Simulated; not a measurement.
Input (wB97X-V/def2-TZVP):

Input:
```yaml
crystal:
  periodic: [false, false, false]
  atoms:
    - {symbol: Si, position_ang: [-0.01747651, 0.01787335, 0.74815160]}
    - {symbol: Cl, position_ang: [1.14481131, 1.35055980, -0.31392892]}
    - {symbol: Cl, position_ang: [-1.13041889, -1.36527904, -0.30219592]}
basis:
  gaussian:
    orbitals: def2-TZVP
hamiltonian:
  xc: {name: wB97X-V}
magnetization: {spin_polarized: true, initial_magnetization: 2}
relax: {f_tol: 0.003, max_steps: 100}
```

Output:

```
WARN dft: RAYON_NUM_THREADS=1 ignored (pool sized by the plan → 1); use --threads N
Functional definition: wB97X-V
integrals: 0.05 GiB planned
778 factors; their error is unknown
integrals: 0.09 GiB planned
151 factors; integrals over basis functions are off by at most 1.2e-5 eV
mean field: 0.69 GiB planned
mean field evaluation 1: about -32917.4011 eV, gradient 9.2e0 eV
mean field evaluation 2: about -32917.8690 eV, gradient 6.9e0 eV
mean field evaluation 4: about -32918.1426 eV, gradient 5.2e-1 eV
mean field evaluation 8: about -32918.2257 eV, gradient 2.9e-2 eV
mean field evaluation 16: about -32918.2258 eV, gradient 3.5e-5 eV
mean field -32918.22575110 eV, -1209.7224835781 hartree, gradient 3.5e-5 eV, S^2 2.003946; 0 other end points of the search recorded, 0 dependent functions left out
the calculation of the forces begins
reference -32918.22575082 eV, -1209.7224835679 hartree; 25, 23 occupied and 86, 88 virtual orbitals, 778 factors
relax step   1: F+E_penalty+E_count = -32918.22575110 eV  Δ(F+E_penalty+E_count) = +0.000e0 eV  max|allowed force component| = 2.945e-1 eV/Å  Δτ_max = 0.0000 Å  (34 SCF iters, accepted)
these checks for a lower state are left out or cut short: starts, cluster_reference, orbital_swaps, neighbouring_geometries, increment
integrals: 0.05 GiB planned
778 factors; their error is unknown
integrals: 0.09 GiB planned
151 factors; integrals over basis functions are off by at most 1.1e-5 eV
mean field: 0.69 GiB planned
mean field -32918.23150062 eV, -1209.7226948690 hartree, gradient 4.8e-5 eV, S^2 2.003787; 0 other end points of the search recorded, 0 dependent functions left out
the calculation of the forces begins
reference -32918.23150036 eV, -1209.7226948594 hartree; 25, 23 occupied and 86, 88 virtual orbitals, 778 factors
relax step   2: F+E_penalty+E_count = -32918.23150062 eV  Δ(F+E_penalty+E_count) = -5.750e-3 eV  max|allowed force component| = 2.167e-2 eV/Å  Δτ_max = 0.0199 Å  (34 SCF iters, accepted)
these checks for a lower state are left out or cut short: starts, cluster_reference, orbital_swaps, neighbouring_geometries, increment
integrals: 0.05 GiB planned
778 factors; their error is unknown
integrals: 0.09 GiB planned
151 factors; integrals over basis functions are off by at most 1.1e-5 eV
mean field: 0.69 GiB planned
mean field -32918.23152014 eV, -1209.7226955865 hartree, gradient 3.6e-5 eV, S^2 2.003779; 0 other end points of the search recorded, 0 dependent functions left out
the calculation of the forces begins
reference -32918.23151988 eV, -1209.7226955769 hartree; 25, 23 occupied and 86, 88 virtual orbitals, 778 factors
relax step   3: F+E_penalty+E_count = -32918.23152014 eV  Δ(F+E_penalty+E_count) = -1.952e-5 eV  max|allowed force component| = 1.470e-3 eV/Å  Δτ_max = 0.0014 Å  (28 SCF iters, accepted)
integrals: 0.05 GiB planned
778 factors; their error is unknown
integrals: 0.09 GiB planned
151 factors; integrals over basis functions are off by at most 1.1e-5 eV
mean field: 0.69 GiB planned
mean field evaluation 32: about -32917.4277 eV, gradient 9.0e0 eV
mean field -32918.23152014 eV, -1209.7226955865 hartree, gradient 3.6e-5 eV, S^2 2.003779; 1 other end points of the search recorded, 0 dependent functions left out
the calculation of the forces begins
reference -32918.23151988 eV, -1209.7226955769 hartree; 25, 23 occupied and 86, 88 virtual orbitals, 778 factors
Total energy: -32918.23151988 eV, -1209.7226955769 hartree
Atom 0 at    -0.017456     0.017852     0.747268 Å, force    -0.000034     0.000035     0.001470 eV/Å
Atom 1 at     1.132154     1.335475    -0.313422 Å, force     0.000593     0.000670    -0.000738 eV/Å
Atom 2 at    -1.117782    -1.350173    -0.301819 Å, force    -0.000559    -0.000705    -0.000732 eV/Å
Dipole moment:    -0.003726     0.003810     0.159487 e Å
```
